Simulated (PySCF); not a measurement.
N,N-disilylmethanamine (CH₉NSi₂), SMILES CN([SiH3])[SiH3]. Atoms are numbered in the order given.

```xyz
13

Si     0.0055     0.5160    -1.5445
N     -0.0648    -0.2858     0.0000
C      0.0158    -1.7484     0.0000
Si     0.0055     0.5160     1.5445
H     -1.0540    -0.0303    -2.4465
H      1.3170     0.3065    -2.2356
H     -0.2015     1.9745    -1.3308
H     -0.4885    -2.1710    -0.8861
H     -0.4885    -2.1710     0.8861
H      1.0589    -2.1157     0.0000
H     -1.0540    -0.0303     2.4465
H     -0.2015     1.9745     1.3308
H      1.3170     0.3065     2.2356
```
Charge 0, spin multiplicity 1.

Geometry optimised at ωB97X-D3(BJ)/def2-SVP.

Level of theory: PBE/def2-TZVP (PySCF).

ESP charges are fitted to the potential on shells at 1.4 to 2.0 van der Waals radii. Atomic charges (e):

| atom | ESP fit | meta-Löwdin | Löwdin | IAO |
|---|---|---|---|---|
| Si1 | 0.17 | 0.54 | 0.16 | 0.69 |
| N2 | -0.06 | -0.61 | -0.12 | -0.74 |
| C3 | -0.46 | -0.25 | -0.34 | -0.32 |
| Si4 | 0.17 | 0.54 | 0.16 | 0.69 |
| H5 | -0.05 | -0.10 | -0.04 | -0.13 |
| H6 | -0.05 | -0.11 | -0.04 | -0.14 |
| H7 | -0.04 | -0.08 | -0.03 | -0.11 |
| H8 | 0.16 | 0.12 | 0.12 | 0.15 |
| H9 | 0.16 | 0.12 | 0.12 | 0.15 |
| H10 | 0.15 | 0.11 | 0.11 | 0.14 |
| H11 | -0.05 | -0.10 | -0.04 | -0.13 |
| H12 | -0.04 | -0.08 | -0.03 | -0.11 |
| H13 | -0.05 | -0.11 | -0.04 | -0.14 |

Computed Mayer and Wiberg (Löwdin basis) orders of the bonds:
```
bond     Mayer  Wiberg
-------  -----  ------
Si1–N2    1.14    1.34
N2–C3     0.96    1.33
N2–Si4    1.14    1.34
Si1–H5    0.93    0.95
Si1–H6    0.93    0.96
Si1–H7    0.95    0.94
C3–H8     0.96    0.91
C3–H9     0.96    0.91
C3–H10    0.96    0.92
Si4–H11   0.93    0.95
Si4–H12   0.95    0.94
Si4–H13   0.93    0.96
```
